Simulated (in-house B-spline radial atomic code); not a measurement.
Whole-atom quantities along the 58-electron series, configuration [Kr] 4d10 4f12. Computed with a radial B-spline atomic code at the basis-set limit: non-relativistic Hartree-Fock, average of the configuration, point nuclei.

For ions that NIST doesn't list, the configuration is carried over from the isoelectronic series.

This level leaves out relativity, spin-orbit splitting included, which matters for heavy ions.

```
  ion    Z  E/Z² (Eh)  Σ<r²> (bohr²)  n(0)/Z³ (bohr⁻³)  Lamb diamagnetic shielding (ppm)  repulsion over attraction
Pb24+   82    -2.8682         6.6325           0.71793                           9628.41                    0.13284
Bi25+   83    -2.8788         6.3565           0.71824                           9768.77                    0.13167
Po26+   84    -2.8892         6.0987           0.71855                           9909.08                    0.13052
At27+   85    -2.8994         5.8574           0.71885                           10049.4                    0.12938
Rn28+   86    -2.9095          5.631           0.71914                           10189.6                    0.12825
Fr29+   87    -2.9193         5.4183           0.71943                           10329.9                    0.12713
Ra30+   88          ?              ?                 ?                                 ?                          ?
Ac31+   89          ?              ?                 ?                                 ?                          ?
Th32+   90    -2.9479         4.8515           0.72027                           10750.4                    0.12387
Pa33+   91    -2.9571         4.6831           0.72053                           10890.6                    0.12282
 U34+   92          ?              ?                 ?                                 ?                          ?
Np35+   93    -2.9749         4.3729           0.72106                           11170.8                    0.12074
Pu36+   94    -2.9837         4.2297           0.72131                           11310.9                    0.11972
Am37+   95    -2.9922         4.0937           0.72157                             11451                    0.11872
Cm38+   96    -3.0006         3.9645           0.72181                             11591                    0.11773
Bk39+   97    -3.0089         3.8415           0.72205                           11731.1                    0.11676
Cf40+   98     -3.017         3.7243           0.72229                           11871.1                    0.11579
Es41+   99     -3.025         3.6126           0.72253                           12011.1                    0.11485
Fm42+  100    -3.0329          3.506           0.72276                           12151.1                    0.11391
Md43+  101    -3.0406         3.4042           0.72299                           12291.2                    0.11299
No44+  102    -3.0482         3.3069           0.72321                           12431.2                    0.11208
Lr45+  103    -3.0557         3.2138           0.72343                           12571.1                    0.11118
Rf46+  104    -3.0631         3.1247           0.72364                           12711.1                     0.1103
Db47+  105    -3.0703         3.0394           0.72386                           12851.1                    0.10942
```

Question: Fill in the row of Ra30+.

Answer: E/Z² (Eh): -2.929; Σ<r²> (bohr²): 5.2182; n(0)/Z³ (bohr⁻³): 0.71971; Lamb diamagnetic shielding (ppm): 10470.1; repulsion over attraction: 0.12603.

Question: Fill in the row of Ac31+.

Answer: E/Z² (Eh): -2.9385; Σ<r²> (bohr²): 5.0295; n(0)/Z³ (bohr⁻³): 0.71999; Lamb diamagnetic shielding (ppm): 10610.2; repulsion over attraction: 0.12495.

Question: Fill in the row of U34+.

Answer: E/Z² (Eh): -2.9661; Σ<r²> (bohr²): 4.5239; n(0)/Z³ (bohr⁻³): 0.7208; Lamb diamagnetic shielding (ppm): 11030.7; repulsion over attraction: 0.12177.

Question: With what power of Z does the column «Σ<r²> (bohr²)» change over this range?

Answer: A fit of the logarithm of its size against log Z from Z = 82 to 105 has slope -3.14. Unscreened non-relativistic hydrogenic orbitals would give -2.

Time and hardware: 24 timed runs behind this needed 0.05 to 0.1 s of wall time each (median 0.09 s), on one thread (processor not recorded).
